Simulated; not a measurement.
Reactions of C2H8O2Si (`CC[SiH](O)O`).

Program: an electronic-structure code. Geometries: PBE0-D4/def2-TZVP. ΔE: electronic, gas phase. CCSD(T)/CBS is the MP2 limit (def2-TZVPP, def2-QZVPP) plus CCSD(T) − MP2 in def2-TZVPP, frozen cores. This one scheme is used for every species. Double bonds are as drawn, so ΔE can hold a change between cis and trans. DFT in def2-TZVPP. B3LYP here is the variant with VWN-RPA as its local correlation; programs differ in this. def2 core potentials past Kr. For Ga, Te outer-core shells are correlated without core-valence functions, which leaves a few kJ/mol of doubt a bond. Scalar relativity is left out up to krypton. One conformer a species, not always the lowest.

```
                                                                     reaction  MP2/CBS(def2) (eV)  ωB97M-V (eV)  r2SCAN-D4 (eV)  B3LYP-D4 (eV)  CCSD(T)/CBS(def2) (eV)
        `CC[SiH](O)O` + `O[SiH2]N[SiH3]` → `CN([SiH3])[SiH2]O` + `C[SiH](O)O`                0.33          0.31            0.31           0.29                    0.32
                 `CC[SiH](O)O` + `[OH][AlH2]` → `O[SiH](O)[O][AlH2]` + ethane               -1.48         -1.46           -1.48          -1.50                   -1.49
                    `CC[SiH](O)O` + `OC[SiH2]F` → `COC[SiH2]F` + `C[SiH](O)O`                0.39          0.33            0.30           0.29                    0.35
               `CC[SiH](O)O` + `B[Si](C)(N)F` → `CC[SiH2]O` + `C[Si](N)(F)BO`               -0.22         -0.27           -0.27          -0.29                   -0.24
                  `CC[SiH](O)O` + `[SiH3][TeH]` → `CC[Te][SiH3]` + `O[SiH2]O`                0.27          0.45            0.43           0.38                    0.33
        `CC[SiH](O)O` + `C[NH][GaH][CH3]` → `CC[N](C)[GaH][CH3]` + `O[SiH2]O`                0.61          0.66            0.65           0.61                    0.61
        `CC[SiH](O)O` + `NC(F)(F)O[SiH3]` → `CC[SiH](O)F` + `NC(O)(F)O[SiH3]`               -0.51         -0.46           -0.45          -0.45                   -0.50
                                      `CC[SiH](O)O` + H₂ → `C[SiH](O)O` + CH₄               -0.80         -0.84           -0.85          -0.85                   -0.83
`CC[SiH](O)O` + `F[SiH2]/C=C\[SiH2]F` → `O[SiH](O)/C=C\[SiH2]F` + `CC[SiH2]F`               -0.11         -0.12           -0.10          -0.10                   -0.10
                `CC[SiH](O)O` + `C[SiH](F)S` → `C[SiH](F)S[SiH](O)O` + ethane               -0.92         -0.86           -0.92          -0.89                   -0.86
```

Largest T1 diagnostic: 0.013, for `C[NH][GaH][CH3]`.

Wall times of runs on species here (2 to 18 atoms): PBE0-D4/def2-TZVPP single point (27 runs), 0.05 to 13 s each on 2 to 4 threads, plus one NVIDIA H100 GPU for 6 of the runs; B97M-V/def2-TZVPP single point (16 runs), 0.15 to 18 s each on 2 to 4 threads, plus one NVIDIA H100 GPU for one of the runs; PBE0-D4/def2-TZVP relaxation (27 runs), 0.15 s to 2.7 min each on 2 to 4 threads, plus one NVIDIA H100 GPU for 7 of the runs; PBE0-D4/def2-TZVP vibrational analysis (15 runs), 0.15 s to 5.2 min each on 2 to 4 threads, plus one NVIDIA H100 GPU for one of the runs. They ran on various AMD EPYC, Arm Neoverse and Intel Xeon processors (where recorded). Some hosts and some GPUs were shared with other jobs. The program was a development build.
